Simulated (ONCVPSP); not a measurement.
# Scattering properties, ONCV potential for iodine (I)

| Item | Value |
| --- | --- |
| Element | iodine |
| Generator | ONCVPSP 4.0.1 |
| Type | optimised norm-conserving Vanderbilt (ONCV) |
| Functional | LDA (Perdew-Zunger) |
| Relativity | fully relativistic |
| Frozen core | [Kr] |
| Valence charge | 17 |
| Reference configuration | 4d10 5s2 5p5 |
| Partial waves | 5s: rc 1.40 bohr, ncon 3, nbas 6, qcut 4.7 1/bohr, local; 5p: rc 1.85 bohr, ncon 4, nbas 7, qcut 3.6 1/bohr, 2 projectors, debl 1.3 Ha; 4d: rc 1.40 bohr, ncon 5, nbas 10, qcut 12.4 1/bohr, 2 projectors, debl 0.9 Ha |
| Local potential | the s channel |
| Core correction | none |

Open shells are filled in proportion to 2j + 1.

In the d channel the program set the typed energies aside and used -1.822, 0.250 Ha (j = l + 1/2; the other j can differ).

The phase is arctan(r·R′/R) of the radial function R(r), unwrapped; energies in Ha, scanned from -3 to 5 Ha. A pole is an energy at which the radial function vanishes at the test radius. The pseudo phase is shifted by a multiple of π to meet the all-electron one at the reference energy, and phase errors are pseudo minus all-electron; the curves can meet again beyond the range given. Levels narrower than the energy grid can be missing from the lists of poles.

| channel | radius (bohr) | reference energy (Ha) | poles, all-electron | poles, pseudo | unbroken range about the reference energy with phases within 0.05 rad | phase error 1 Ha above the reference energy (rad) |
| --- | --- | --- | --- | --- | --- | --- |
| s | 1.42 | -0.65 | none | 3.50 | -2.9 to 0.5 | -0.043 |
| p3/2 | 1.88 | -0.25 | 2.58 | 2.55 | below 4.2 | -0.000 |
| p1/2 | 1.88 | -0.29 | 2.31 | 2.30 | below 4.5 | -0.000 |
| d5/2 | 1.42 | -1.82 | -1.05 | -1.05 | below 3.0 | +0.000 |
| d3/2 | 1.42 | -1.89 | -1.15 | -1.15 | below 2.9 | +0.000 |

Phases in the s channel:

| E (Ha) | all-electron | pseudo |
| --- | --- | --- |
| -2.98 | 1.122 | 1.072 |
| -2.76 | 1.087 | 1.040 |
| -2.54 | 1.046 | 1.002 |
| -2.32 | 0.998 | 0.958 |
| -2.10 | 0.941 | 0.905 |
| -1.88 | 0.873 | 0.841 |
| -1.66 | 0.789 | 0.763 |
| -1.44 | 0.687 | 0.666 |
| -1.22 | 0.560 | 0.547 |
| -1.00 | 0.405 | 0.399 |
| -0.78 | 0.221 | 0.220 |
| -0.56 | 0.013 | 0.012 |
| -0.34 | -0.203 | -0.210 |
| -0.12 | -0.410 | -0.427 |
| 0.10 | -0.593 | -0.622 |
| 0.32 | -0.746 | -0.787 |
| 0.54 | -0.870 | -0.922 |
| 0.76 | -0.971 | -1.031 |
| 0.98 | -1.053 | -1.119 |
| 1.20 | -1.120 | -1.192 |
| 1.42 | -1.176 | -1.252 |
| 1.64 | -1.223 | -1.304 |
| 1.86 | -1.263 | -1.348 |
| 2.08 | -1.297 | -1.387 |
| 2.30 | -1.326 | -1.421 |
| 2.52 | -1.353 | -1.453 |
| 2.74 | -1.375 | -1.482 |
| 2.96 | -1.396 | -1.509 |
| 3.18 | -1.415 | -1.534 |
| 3.40 | -1.431 | -1.559 |
| 3.62 | -1.447 | -1.584 |
| 3.84 | -1.461 | -1.609 |
| 4.06 | -1.474 | -1.635 |
| 4.28 | -1.486 | -1.663 |
| 4.50 | -1.498 | -1.693 |
| 4.72 | -1.508 | -1.727 |
| 4.94 | -1.518 | -1.765 |

Cost: the ONCVPSP run behind this took 6.5 s on one thread (processor not recorded).
